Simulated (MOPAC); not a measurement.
MOPAC input (MNDO):

```
MNDO 1SCF GEO-OK AUX(PRECISION=9) THREADS=1
C3H2F2O

F    -1.24266700 1    0.45784600 1   -0.84355100 1
C    -0.34057500 1    0.08116400 1    0.06912800 1
F    -1.01240300 1   -0.28696500 1    1.16538200 1
C     0.91024800 1    0.91430600 1    0.23464600 1
C     1.56088100 1   -0.14473100 1   -0.23256800 1
O     0.47768900 1   -1.01079200 1   -0.42950300 1
H     1.12676500 1    1.90769400 1    0.57812600 1
H     2.56403300 1   -0.46371600 1   -0.46581300 1
```

Output:

```
 *******************************************************************************
 **                                                                           **
 **                              MOPAC v23.2.5                                **
 **                                                                           **
 *******************************************************************************
 ** MOPAC's Digital Object Identifier: https://doi.org/10.5281/zenodo.6511958 **
 **                                                                           **
 ** Please cite the open-source release paper for use of this MOPAC version:  **
 ** J. E. Moussa and J. J. P. Stewart (2026)                                  **
 ** MOPAC: An open-source semiempirical molecular orbital program             **
 ** J. Open Source Softw., 11(119), 8025, https://doi.org/10.21105/joss.08025 **
 *******************************************************************************

                              MNDO CALCULATION RESULTS

 *******************************************************************************
 *  MNDO       - The MNDO Hamiltonian to be used
 *  GEO-OK     - OVERRIDE INTERATOMIC DISTANCE AND OTHER SAFETY CHECKS
 *  1SCF       - DO 1 SCF AND THEN STOP
 *  AUX        - OUTPUT AUXILIARY INFORMATION
 *******************************************************************************
MNDO 1SCF GEO-OK AUX(PRECISION=9) THREADS=1
 C3H2F2O

   ATOM   CHEMICAL          X               Y               Z
  NUMBER   SYMBOL      (ANGSTROMS)     (ANGSTROMS)     (ANGSTROMS)

     1       F         -1.24266700  *   0.45784600  *  -0.84355100  *
     2       C         -0.34057500  *   0.08116400  *   0.06912800  *
     3       F         -1.01240300  *  -0.28696500  *   1.16538200  *
     4       C          0.91024800  *   0.91430600  *   0.23464600  *
     5       C          1.56088100  *  -0.14473100  *  -0.23256800  *
     6       O          0.47768900  *  -1.01079200  *  -0.42950300  *
     7       H          1.12676500  *   1.90769400  *   0.57812600  *
     8       H          2.56403300  *  -0.46371600  *  -0.46581300  *

          CARTESIAN COORDINATES

    NO.       ATOM           X           Y           Z

     1         F         -1.2427      0.4578     -0.8436
     2         C         -0.3406      0.0812      0.0691
     3         F         -1.0124     -0.2870      1.1654
     4         C          0.9102      0.9143      0.2346
     5         C          1.5609     -0.1447     -0.2326
     6         O          0.4777     -1.0108     -0.4295
     7         H          1.1268      1.9077      0.5781
     8         H          2.5640     -0.4637     -0.4658

  H: (MNDO): M.J.S. DEWAR, W. THIEL, J. AM. CHEM. SOC., 99, 4899, (1977)
  C: (MNDO): M.J.S. DEWAR, W. THIEL, J. AM. CHEM. SOC., 99, 4899, (1977)
  O: (MNDO): M.J.S. DEWAR, W. THIEL, J. AM. CHEM. SOC., 99, 4899, (1977)
  F: (MNDO): M.J.S. DEWAR, H.S. RZEPA, J. AM. CHEM. SOC., 100, 777, (1978)

           Empirical Formula: C3 H2 O F2  =     8 atoms

      MOLECULAR POINT GROUP   :   Cs

      RHF CALCULATION, NO. OF DOUBLY OCCUPIED LEVELS = 17

 -------------------------------------------------------------------------------
 MNDO 1SCF GEO-OK AUX(PRECISION=9) THREADS=1
 C3H2F2O

     1SCF WAS SPECIFIED, SO BFGS WAS NOT USED
     SCF FIELD WAS ACHIEVED

                              MNDO CALCULATION
                                                       MOPAC v23.2.5 Linux

          FINAL HEAT OF FORMATION =        -89.80397 KCAL/MOL =    -375.73982 KJ/MOL

          COSMO AREA              =        105.33 SQUARE ANGSTROMS
          COSMO VOLUME            =         90.85 CUBIC ANGSTROMS

          IONIZATION POTENTIAL    =         10.830461 EV
          HOMO LUMO ENERGIES (EV) =        -10.830 -0.186
          NO. OF FILLED LEVELS    =         17
          MOLECULAR WEIGHT        =         92.0450         POINT GROUP:  Cs

          MOLECULAR DIMENSIONS (Angstroms)

            Atom       Atom       Distance
            H     8    F     3     3.93484
            H     7    O     6     3.15476
            F     1    F     3     2.07252

          SCF CALCULATIONS        =          1

   ATOM   CHEMICAL          X               Y               Z
  NUMBER   SYMBOL      (ANGSTROMS)     (ANGSTROMS)     (ANGSTROMS)

     1       F         -1.24266700  *   0.45784600  *  -0.84355100  *
     2       C         -0.34057500  *   0.08116400  *   0.06912800  *
     3       F         -1.01240300  *  -0.28696500  *   1.16538200  *
     4       C          0.91024800  *   0.91430600  *   0.23464600  *
     5       C          1.56088100  *  -0.14473100  *  -0.23256800  *
     6       O          0.47768900  *  -1.01079200  *  -0.42950300  *
     7       H          1.12676500  *   1.90769400  *   0.57812600  *
     8       H          2.56403300  *  -0.46371600  *  -0.46581300  *

                             CARTESIAN COORDINATES

   1    F       -1.242667000     0.457846000    -0.843551000
   2    C       -0.340575000     0.081164000     0.069128000
   3    F       -1.012403000    -0.286965000     1.165382000
   4    C        0.910248000     0.914306000     0.234646000
   5    C        1.560881000    -0.144731000    -0.232568000
   6    O        0.477689000    -1.010792000    -0.429503000
   7    H        1.126765000     1.907694000     0.578126000
   8    H        2.564033000    -0.463716000    -0.465813000

           Empirical Formula: C3 H2 O F2  =     8 atoms

      MOLECULAR POINT GROUP   :   Cs

                  EIGENVALUES
 -51.20365 -44.31546 -44.14264 -33.12680 -25.43954 -21.13002 -19.56171 -19.46767
 -19.24224 -16.77354 -16.12221 -15.98789 -15.82454 -14.77877 -14.59217 -13.38932
 -10.83046  -0.18564   2.12024   2.44677   3.53246   3.67287   4.02809   4.18785
   4.41037   4.91373

              NET ATOMIC CHARGES AND DIPOLE CONTRIBUTIONS

  ATOM NO.   TYPE          CHARGE      No. of ELECS.   s-Pop       p-Pop
    1          F          -0.203943        7.2039     1.88625     5.31769
    2          C           0.525735        3.4743     1.16797     2.30629
    3          F          -0.203944        7.2039     1.88625     5.31769
    4          C          -0.237523        4.2375     1.23466     3.00286
    5          C           0.116342        3.8837     1.23687     2.64678
    6          O          -0.265817        6.2658     1.87331     4.39251
    7          H           0.135470        0.8645     0.86453
    8          H           0.133679        0.8663     0.86632
 DIPOLE           X         Y         Z       TOTAL
 POINT-CHG.     2.952     1.148     0.087     3.169
 HYBRID         0.128     0.181     0.052     0.227
 SUM            3.080     1.328     0.139     3.357

          ATOMIC ORBITAL ELECTRON POPULATIONS

     Atom    s        px        py        pz
    1  F   1.88625   1.70574   1.91347   1.69848
    2  C   1.16797   0.78347   0.82617   0.69665
    3  F   1.88625   1.82201   1.91920   1.57648
    4  C   1.23466   0.88749   0.97837   1.13700
    5  C   1.23687   0.89051   0.85645   0.89983
    6  O   1.87331   1.17637   1.38926   1.82687
    7  H   0.86453
    8  H   0.86632

 **********************
 *                    *
 * JOB ENDED NORMALLY *
 *                    *
 **********************

 == MOPAC DONE ==
```

The geometry given is a B3LYP-D3(BJ)/def2-TZVP minimum.
